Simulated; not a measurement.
Reaction (isomerisation): `OBC(F)Cl` → `COB(F)Cl`

Computed with an electronic-structure code on PBE0-D4/def2-TZVP structures; ΔE is electronic, products minus reactants. CBS: MP2 limit from def2 TZ/QZ plus the TZ coupled-cluster correction, frozen cores. DFT in def2-TZVPP. HSE06 is defined as in plane-wave codes. One conformer a species, not always the lowest.

| level | ΔE (kJ/mol) |
| --- | --- |
| revPBE-D4 | -261.9 |
| BLYP | -266.6 |
| PBE0 | -273.9 |
| HSE06 | -273.8 |

Question: What does CCSD(T)/CBS give? (Estimate.)

Answer: the program gave: -277.3 kJ/mol. The listed levels differ from it by 15.4, 10.7, 3.4, 3.5 kJ/mol.

Question: What do rigid-rotor, harmonic-oscillator terms from PBE0-D4/def2-TZVP frequencies (298.15 K, 1 bar) make of the CCSD(T)/CBS value? (Best estimate.)

Answer: the program gave: ΔZPE = +5.3 kJ/mol, ΔH = -271.1 kJ/mol, ΔS = 17 J/(mol·K), ΔG = -276.0 kJ/mol. Modes under 50 cm⁻¹ make the entropy rough.

Largest T1 diagnostic among the species: 0.013.

Leaving LDA and LC-ωPBE aside and taking each functional with its dispersion term where it has one, the values, not all of them listed here, spread over 26.1 kJ/mol, from B97M-V to revPBE-D4. LDA lies −6.3 kJ/mol from PBE without D4. In def2-TZVPP, CCSD(T) changes the Hartree–Fock value by +16.2 kJ/mol (the triples alone add +3.0 kJ/mol) and MP2 changes it by +8.9 kJ/mol. From r2SCAN to r2SCAN0 (25 % exact exchange), in def2-TZVPP and without D4, ΔE moves by −6.1 kJ/mol.

CCSD(T)/CBS has its own doubt, a few kJ/mol and more with outer-core shells, so smaller differences from it don't rank the levels.

Wall-clock times of runs on species here (8 atoms): revPBE-D4/def2-TZVPP single point (2 runs), 2.1 to 2.5 s each; PBE-D4/def2-TZVPP single point (2 runs), 2.4 to 3 s each; LC-wPBE/def2-TZVPP single point, 3.1 s; B97M-V/def2-TZVPP single point (2 runs), 6.5 to 12 s each; CCSD(T)/def2-TZVPP single point (2 runs), 82 s to 2.1 min each; PBE0-D4/def2-TZVP vibrational analysis (2 runs), 1.9 to 2.3 min each. They ran on 2 threads of Arm Neoverse V1 (where recorded). Some hosts were shared, and the program was a development build.
